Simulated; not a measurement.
Bh2+, configuration [Rn] 5f14 6d4 7s1 (the NIST ground configuration).

All-electron calculation, Dirac Kohn-Sham, PBEsol, spin-unpolarised, spherical densities, point nucleus; open shells fill j = l - 1/2 first. Program: a radial shooting solver on a logarithmic mesh with Libxc functionals.

Energy parts (Ry):
| part | energy |
|---|---|
| total | -83749.6289 |
| kinetic | 115722.3305 |
| electron-nucleus | -228371.0657 |
| Hartree | 30163.4309 |
| exchange-correlation | -1264.3246 |

Orbitals (lengths in bohr, moments of r in powers of bohr; r(90%) holds 90 % of the orbital's charge):
orbital	occ.	eigenvalue (Ry)	<1/r>	<r^2>	r(90%)	<r^4>
1s1/2	2	-12504.41	169.7	0.0001634	0.0201	8.191e-08
2s1/2	2	-2486.178	44.60	0.002347	0.0704	0.00001017
2p1/2	2	-2405.470	44.28	0.001552	0.0600	5.514e-06
2p3/2	4	-1786.897	27.21	0.002705	0.0767	0.00001447
3s1/2	2	-657.5683	15.74	0.01542	0.171	0.0003649
3p1/2	2	-621.5832	15.57	0.01363	0.164	0.0003010
3p3/2	4	-473.5218	11.02	0.01963	0.195	0.0006038
3d3/2	4	-421.4438	10.92	0.01444	0.173	0.0003671
3d5/2	6	-394.8322	10.19	0.01598	0.181	0.0004404
4s1/2	2	-183.3107	6.703	0.06969	0.356	0.006950
4p1/2	2	-166.5615	6.564	0.06831	0.355	0.006834
4p3/2	4	-125.1621	5.012	0.09302	0.412	0.01252
4d3/2	4	-100.2074	4.844	0.08912	0.411	0.01209
4d5/2	6	-93.24010	4.583	0.09631	0.426	0.01405
4f5/2	6	-60.38823	4.361	0.08411	0.412	0.01205
4f7/2	8	-58.37969	4.264	0.08732	0.419	0.01293
5s1/2	2	-45.92965	3.072	0.2753	0.698	0.1055
5p1/2	2	-38.77650	2.948	0.2897	0.721	0.1186
5p3/2	4	-27.37261	2.346	0.3937	0.840	0.2194
5d3/2	4	-17.27993	2.135	0.4570	0.918	0.3093
5d5/2	6	-15.63670	2.026	0.4965	0.957	0.3658
6s1/2	2	-8.47241	1.314	1.235	1.49	2.168
6p1/2	2	-6.13494	1.189	1.471	1.64	3.161
6p3/2	4	-4.08521	0.9313	2.191	2.01	7.109
5f5/2	6	-4.07948	1.595	0.7973	1.26	1.148
5f7/2	8	-3.77934	1.551	0.8424	1.30	1.294
7s1/2	1	-1.65997	0.4937	7.425	3.68	79.85
6d3/2	4	-1.63621	0.6659	4.238	2.89	29.75
6d5/2	0	-1.49258	0.6225	4.793	3.07	38.10

The highest occupied level is 6d3/2 at -22.262 eV. Summed over all electrons, <r^2> = 60.68 bohr^2, which gives a Langevin (diamagnetic) susceptibility term of -48.1 x 10^-6 cm^3/mol.

The run behind this took 0.26 s of wall time on one thread (processor not recorded).
